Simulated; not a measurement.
Kinetic energies: the exact non-interacting value of the Kohn-Sham orbitals and orbital-free approximations, in hartree. Species: Ac3+ [Rn]; H 1s1; H 1s1; Fr+ [Rn]. Calculated with a radial shooting solver on a logarithmic mesh with Libxc functionals: non-relativistic Kohn-Sham, exchange-only LDA, spin-polarised, spherical densities, point nucleus. Every spin shell is full or empty, so the densities are truly spherical. Functionals are evaluated on that one density, not self-consistently.

exact: Ac3+ 23706.0; H 0.457079; H 0.457079; Fr+ 22461.1
Thomas-Fermi: Ac3+ 22652; H 0.41512; H 0.41512; Fr+ 21455
von Weizsacker: Ac3+ 8092.3; H 0.45708; H 0.45708; Fr+ 7724.7
TF + vW: Ac3+ 30744; H 0.87220; H 0.87220; Fr+ 29180
TF + vW/9: Ac3+ 23551; H 0.46591; H 0.46591; Fr+ 22313
TF + vW/5: Ac3+ 24270; H 0.50654; H 0.50654; Fr+ 23000
LC94: Ac3+ 23715; H 0.46394; H 0.46394; Fr+ 22469
APBEK: Ac3+ 23720; H 0.46339; H 0.46339; Fr+ 22474
Perdew 92: Ac3+ 23553; H 0.46601; H 0.46601; Fr+ 22315
Thakkar: Ac3+ 23517; H 0.46503; H 0.46503; Fr+ 22283
Pearson: Ac3+ 23518; H 0.44320; H 0.44320; Fr+ 22281
LKT: Ac3+ 27330; H 0.73794; H 0.73794; Fr+ 25923
PG1: Ac3+ 26528; H 0.70386; H 0.70386; Fr+ 25158
DePristo-Kress: Ac3+ 23661; H 0.46579; H 0.46579; Fr+ 22419
Ernzerhof: Ac3+ 23598; H 0.48257; H 0.48257; Fr+ 22358

Cost: 4 timed runs behind this needed 0.05 to 0.32 s of wall time each, on one thread (processor not recorded).
